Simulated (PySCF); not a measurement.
# [Yb(Cp)2]+ at several levels of theory

Computed with PySCF 2.14.0 (density fitting, no spin-orbit coupling) at the geometry relaxed with BP86:

```xyz
21
[Yb(Cp)2]+ (singlet in the valence; each metal's 4f electrons, 13 of them, lie in its core potential, out of spins and levels)
Yb    0.5999    0.0942   -0.0001
C    -0.1623    1.1924    2.1862
C    -1.2390    0.3597    1.7463
C    -0.8034   -1.0045    1.8224
C     0.5407   -1.0115    2.3140
C     0.9413    0.3462    2.5333
H    -0.1932    2.2879    2.2857
H    -2.2409    0.7020    1.4523
H    -1.4152   -1.8902    1.5999
H     1.1448   -1.9060    2.5298
H     1.9015    0.6767    2.9572
C    -0.1393   -1.2395   -2.0531
C    -1.2338   -0.3842   -1.7089
C    -0.8237    0.9708   -1.9291
C     0.5224    0.9510   -2.4187
C     0.9473   -0.4142   -2.4927
H    -0.1504   -2.3394   -2.0353
H    -2.2290   -0.7116   -1.3784
H    -1.4530    1.8637   -1.8022
H     1.1096    1.8279   -2.7314
H     1.9153   -0.7698   -2.8771
```

| level | basis | state | HOMO (eV) | gap (eV) | charge on Yb1 (e) | population of f-type functions on Yb1 (polarisation alone where 4f lies in the core) | dipole about the centre of mass (D) | largest force component (eV/Å) |
| --- | --- | --- | --- | --- | --- | --- | --- | --- |
| BP86 | Yb lcecp-1-SVP with ECP59, C def2-SVP, H def2-SVP | singlet | -10.23 | 3.30 | 0.77 | 0.03 | 1.98 | 0.01 |
| BP86 | Yb lcecp-1-TZVP with ECP59, C def2-TZVP, H def2-TZVP | singlet | -10.16 | 3.28 | 1.17 | 0.03 | 1.94 | 0.35 |

In the lcecp rows the 4f levels are missing from HOMO and gap, and the state counts the valence alone.

Charges are Mulliken's, which hang on the basis. The relaxation used the grid (50, 194), these runs (75, 302) or, all-electron (x2c bases, spin-free X2C Hamiltonian), (99, 590).

Problem. Order these levels, in the first row's basis, by the HOMO–LUMO gap they give here, smallest first.
A. B3LYP
B. PBE0
C. BLYP
D. r2SCAN

Solution. C (3.09 eV), D (3.71 eV), A (4.54 eV), B (5.11 eV).

Problem. And their other results?

Solution. 
```
 level    state  HOMO (eV)  gap (eV)  charge on Yb1 (e)  population of f-type functions on Yb1 (polarisation alone where 4f lies in the core)  dipole about the centre of mass (D)  largest force component (eV/Å)
 B3LYP  singlet     -10.88      4.54               0.81                                                                                  0.03                                 2.06                            0.30
  BLYP  singlet      -9.91      3.09               0.63                                                                                  0.03                                 1.94                            0.21
  PBE0  singlet     -11.15      5.11               0.99                                                                                  0.03                                 2.11                            0.38
r2SCAN  singlet     -10.35      3.71               0.97                                                                                  0.03                                 2.15                            0.25
```

In the first row's basis the gap widens with exact exchange: 3.1 to 3.7 eV for BLYP, BP86, r2SCAN (none); 4.5 to 5.1 eV for B3LYP, PBE0 (a fixed share).

No frequency check is given that shows the relaxed geometry to be a minimum, and it was reached by following one of several unstable modes of a saddle point. An lcecp potential fixes the number of 4f electrons, so in runs with it no electron can move into or out of that shell.

Timing: 6 timed runs behind this (inputs of 21 atoms) took 17 to 66 s of wall time each (median 21 s), on 4 threads of Arm Neoverse V2. The hosts were shared with other jobs.
